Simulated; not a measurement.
Reaction (hydrogenolysis of the Si–N bond): `N[SiH](O)C=S` + H₂ → `O[SiH2]C=S` + NH₃

Isolated molecules relaxed with PBE0-D4/def2-TZVP; ΔE leaves out vibrations. CCSD(T)/CBS is the MP2 limit (def2-TZVPP, def2-QZVPP) plus CCSD(T) − MP2 in def2-TZVPP, frozen cores. This one scheme is used for every species. Functionals use def2-TZVPP. B3LYP here is the variant with VWN-RPA as its local correlation; programs differ in this. HSE06 is defined as in plane-wave codes. One conformer a species, not always the lowest.

(1) Is it downhill or uphill in electronic energy at CCSD(T)/CBS, and by how much? (Estimate.)

(2) What do these levels give: LDA (SPW92), BLYP-D4, B3LYP-D4, r2SCAN0-D4, HSE06-D4, B3LYP, r2SCANh, r2SCAN0, LC-ωPBE, RPA@PBE/def2-TZVPP, CCSD/def2-SVP, SCS-MP2/def2-QZVPP? (An estimate is asked.)

Largest T1 diagnostic among the species: 0.015.

## Answers

(1) The calculation gave: Uphill: ΔE = +43.0 kJ/mol.

(2) Computed: LDA (SPW92) 36.8, BLYP-D4 41.6, B3LYP-D4 41.7, r2SCAN0-D4 42.5, HSE06-D4 36.9, B3LYP 33.9, r2SCANh 41.0, r2SCAN0 40.7, LC-ωPBE 38.0, RPA@PBE/def2-TZVPP 40.2, CCSD/def2-SVP 29.0, SCS-MP2/def2-QZVPP 44.8 kJ/mol.

At CCSD(T), def2-SVP lies −13.1 kJ/mol from the extrapolated value and def2-TZVPP −1.6 kJ/mol. From BLYP to BHLYP (50 % exact exchange), in def2-TZVPP and without D4, ΔE moves by +4.7 kJ/mol.

Wall-clock times of runs on species here (2 to 10 atoms): BLYP-D4/def2-TZVPP single point (4 runs), 0.1 to 3.2 s each; PBE0-D4/def2-TZVP vibrational analysis (4 runs), 0.15 s to 2.3 min each. They ran on 2 to 4 threads of AMD EPYC 7R13 or Arm Neoverse V1 (where recorded). Some hosts were shared, so the times are rough. The program was a development build.
